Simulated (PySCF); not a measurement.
Isomers of C7H11P, mass 126.060 u with the commonest isotopes. Computed with PBE0/pcSseg-1 in PySCF (dipole) on a GFN2-xTB geometry, gas phase. One conformer each, none proved a minimum here; rigid rotors.

Question: Order these by rotational constant B, smallest first.
A. `[CH3:1]/[CH:2]=[CH:3]\[P:4]1[CH2:5][CH:6]=[CH:7][CH2:8]1` with C2–C3–P4–C5 -130°, C3–P4–C5–C6 -80°, P4–C5–C6–C7 -13°, C6–C7–C8–P4 13°, C3–P4–C8–C7 80°
B. `[CH2:1]=[CH:2][C:3]1=[C:4]([CH:5]([CH3:6])[CH3:7])[PH:8]1` with C1–C2–C3–C4 -174°, C3–C4–C5–C6 -1°
C. `CC=P1(C=CC=C1)C`
D. `[CH3:1][CH:2]1[CH:3]=[CH:4][P:5]([CH3:6])[CH:7]=[CH:8]1` with C1–C2–C3–C4 82°, C3–C4–P5–C6 134°, C4–P5–C7–C8 -34°, C1–C2–C8–C7 -82°
E. `[CH2:1]=[CH:2][C:3]1=[C:4]([CH3:5])[CH2:6][PH:7][CH2:8]1` with C1–C2–C3–C4 -172°, C3–C4–C6–P7 17°, C4–C6–P7–C8 -22°, C6–P7–C8–C3 23°, C2–C3–C8–P7 164°
F. `[CH3:1][CH:2]([CH3:3])[c:4]1[cH:5][cH:6][pH:7][cH:8]1` with C1–C2–C4–C5 62°
G. `[CH2:1]=[CH:2]/[CH:3]=[P:4]/[CH:5]1[CH2:6][CH2:7][CH2:8]1` with C1–C2–C3–P4 179°, C3–P4–C5–C6 53°, P4–C5–C6–C7 -132°, C5–C6–C7–C8 9°, C6–C7–C8–C5 -9°, P4–C5–C8–C7 133°

Answer: G (940.3 MHz), F (1017 MHz), A (1053 MHz), B (1141 MHz), C (1247 MHz), D (1359 MHz), E (1447 MHz).

Question: Order these by dipole moment, largest first.
A. `[CH3:1]/[CH:2]=[CH:3]\[P:4]1[CH2:5][CH:6]=[CH:7][CH2:8]1` with C2–C3–P4–C5 -130°, C3–P4–C5–C6 -80°, P4–C5–C6–C7 -13°, C6–C7–C8–P4 13°, C3–P4–C8–C7 80°
B. `P1(=CC)(C=CC=C1)C`
C. `[CH2:1]=[CH:2][C:3]1=[C:4]([CH:5]([CH3:6])[CH3:7])[PH:8]1` with C1–C2–C3–C4 -174°, C3–C4–C5–C6 -1°
D. `[CH3:1][CH:2]1[CH:3]=[CH:4][P:5]([CH3:6])[CH:7]=[CH:8]1` with C1–C2–C3–C4 82°, C3–C4–P5–C6 134°, C4–P5–C7–C8 -34°, C1–C2–C8–C7 -82°
E. `[CH3:1][CH:2]([CH3:3])[c:4]1[cH:5][cH:6][pH:7][cH:8]1` with C1–C2–C4–C5 62°
F. `[CH:1]#[C:2][CH2:3][P:4]([CH:5]=[CH2:6])[CH2:7][CH3:8]` with C2–C3–P4–C5 -165°, C3–P4–C5–C6 -126°, C3–P4–C7–C8 -171°

Answer: B (2.42 D), C (1.97 D), F (1.45 D), E (1.24 D), D (1.09 D), A (0.89 D).

Question: Order these by rotational constant A, smallest first.
A. `[CH3:1][CH:2]1[CH:3]=[CH:4][P:5]([CH3:6])[CH:7]=[CH:8]1` with C1–C2–C3–C4 82°, C3–C4–P5–C6 134°, C4–P5–C7–C8 -34°, C1–C2–C8–C7 -82°
B. `[CH:1]#[C:2][CH2:3][P:4]([CH:5]=[CH2:6])[CH2:7][CH3:8]` with C2–C3–P4–C5 -165°, C3–P4–C5–C6 -126°, C3–P4–C7–C8 -171°
C. `C1=CP(C)(C=C1)=CC`
D. `[CH3:1][CH2:2][P:3]1[CH:4]=[CH:5][CH2:6][CH:7]=[CH:8]1` with C1–C2–P3–C4 -49°, C2–P3–C4–C5 132°, C4–C5–C6–C7 -31°, C5–C6–C7–C8 32°, C2–P3–C8–C7 -132°
E. `[CH2:1]=[CH:2][C:3]1=[C:4]([CH:5]([CH3:6])[CH3:7])[PH:8]1` with C1–C2–C3–C4 -174°, C3–C4–C5–C6 -1°
F. `[CH3:1]/[CH:2]=[CH:3]\[P:4]1[CH2:5][CH:6]=[CH:7][CH2:8]1` with C2–C3–P4–C5 -130°, C3–P4–C5–C6 -80°, P4–C5–C6–C7 -13°, C6–C7–C8–P4 13°, C3–P4–C8–C7 80°
G. `[CH2:1]=[CH:2]/[CH:3]=[P:4]/[CH:5]1[CH2:6][CH2:7][CH2:8]1` with C1–C2–C3–P4 179°, C3–P4–C5–C6 53°, P4–C5–C6–C7 -132°, C5–C6–C7–C8 9°, C6–C7–C8–C5 -9°, P4–C5–C8–C7 133°

Answer: B (2396 MHz), E (2480 MHz), D (2862 MHz), C (3107 MHz), G (3217 MHz), A (3300 MHz), F (3795 MHz).

```csv
SMILES,point group,Ia (u·Å²),Ib (u·Å²),Ic (u·Å²),κ,μa (D),μb (D),μc (D)
C=CC1=C(C(C)C)P1,C1,203.76,443.10,605.25,-0.63,0.95,1.63,0.57
CC=P1(C)C=CC=C1,C1,162.68,405.43,415.05,-0.97,1.91,1.13,0.97
C/C=C\P1CC=CC1,near Cs,133.18,480.09,493.71,-0.98,0.09,0.05,0.88
CC1C=CP(C)C=C1,Cs,153.13,371.85,422.63,-0.84,0.19,0.00,1.07
C#CCP(C=C)CC,C1,210.91,442.93,603.56,-0.61,0.87,0.07,1.16
CCP1C=CCC=C1,Cs,176.56,369.92,400.65,-0.87,0.14,0.01,1.32
C=C/C=P/C1CCC1,near Cs,157.10,537.48,614.17,-0.90,0.82,1.24,0.00
CC(C)c1cc[pH]c1,–,133.19,496.78,518.11,-0.97,1.06,0.19,0.62
C=CC1=C(C)CPC1,C1,214.51,349.24,544.37,-0.27,0.70,1.30,0.09
```

Time and hardware: 9 timed runs behind this (PBE0/pcSseg-1 NMR shielding; inputs of 19 atoms) needed 30 to 93 s of wall time each (median 36 s), on one thread of Arm Neoverse V1 or Arm Neoverse V2 (where recorded). Some hosts were shared with other jobs, which can slow a run.
